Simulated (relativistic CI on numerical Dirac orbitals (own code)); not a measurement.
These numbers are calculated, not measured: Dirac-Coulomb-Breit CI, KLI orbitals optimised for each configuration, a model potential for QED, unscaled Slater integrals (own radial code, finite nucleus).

The strongest absorption lines from the ground level of an ion, among the configurations computed and to levels below about 394 eV (vacuum wavelength in Å, gf): 40.428 (2), 40.926 (11), 41.288 (2.1), 41.837 (4.4), 44.313 (1.4), 50.107 (1.1), 50.211 (1.4), 51.050 (1.4).

(1) Which ion is it?
A. Hs³⁷⁺
B. Cn⁴¹⁺
C. Lv⁴⁷⁺
D. Lv⁴⁵⁺

## Answers

(1) D. Lv⁴⁵⁺ has 71 electrons and the ground level 5s2 5p6 5d3 2D_3/2; the strongest line goes to 5s2 5p6 5d2 5f 2F°_5/2. The pattern of lines fixes the number of electrons, and along that sequence the line energies rise steadily with the charge (about as its square where n changes within one kind of shell, about linearly where n is kept but much faster in heavy ions where fine structure, which grows about as Z⁴, sets the gap, and irregularly where shells cross), which fixes Z. Configurations outside the model, such as inner-shell arrays, can give stronger lines. At this charge energies of transitions that change n are usually good to better than 1 %, and those within a shell (Δn = 0) to a few per cent.

LS names give the leading component of a level, which can be under half, so a name can repeat, a term be missing and a line seem to break the LS rules.

Cost: the run behind this took 4.2 s (wall time) on one thread of AMD EPYC 7R43 (Zen 3). The host was shared, so the time is rough.
